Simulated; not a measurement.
`O=C=NB(F)Cl` + `[Cl][In]([Cl])[GeH3]` → `F[B](Cl)[GeH3]` + `O=C=[N][In]([Cl])[Cl]`  (redistribution)

Calculated with an electronic-structure code (gas phase, PBE0-D4/def2-TZVP geometries, no zero-point term in ΔE). CCSD(T)/CBS adds triple-zeta CCSD(T) − MP2 to the extrapolated MP2 energy (def2 sets, frozen cores). Functionals use def2-TZVPP. def2 core potentials past Kr. For Ge, In outer-core shells are correlated without core-valence functions, which leaves a few kJ/mol of doubt a bond. Scalar relativity is left out up to krypton. Each species was taken in one conformer, which may not be the lowest.

Question: Is it downhill or uphill in electronic energy at CCSD(T)/CBS, and by how much? (Estimate.)

Answer: The calculation gave: Uphill: ΔE = +123.7 kJ/mol.

Question: What do these levels give: BLYP-D4, r2SCAN-D4, r2SCAN0-D4, PBE-QIDH, r2SCAN, LC-ωPBE? (An estimate is asked.)

Answer: Computed: BLYP-D4 142.2, r2SCAN-D4 140.3, r2SCAN0-D4 142.0, PBE-QIDH 133.5, r2SCAN 140.4, LC-ωPBE 126.0 kJ/mol.

Largest T1 diagnostic among the species: 0.015.

At CCSD(T), def2-SVP lies +17.0 kJ/mol from the extrapolated value and def2-TZVPP −0.6 kJ/mol. Leaving LDA and LC-ωPBE aside and taking each functional with its dispersion term where it has one, the values, not all of them listed here, spread over 16.0 kJ/mol, from ωB97X-V to B3LYP-D4. LDA lies +12.3 kJ/mol from PBE without D4.

B3LYP here is the variant with VWN-RPA as its local correlation; programs differ in this.

Wall-clock times of runs on species here (6 to 7 atoms): BLYP-D4/def2-TZVPP single point (4 runs), 1.6 to 3.8 s each; r2SCAN-D4/def2-TZVPP single point (4 runs), 4.1 to 9.5 s each; wB97X-V/def2-TZVPP single point (4 runs), 6.5 to 15 s each; CCSD(T)/def2-TZVPP single point (4 runs), 80 s to 3.4 min each. They ran on 2 to 4 threads of Arm Neoverse V2 (where recorded). Some hosts were shared with other jobs. The program was a development build.
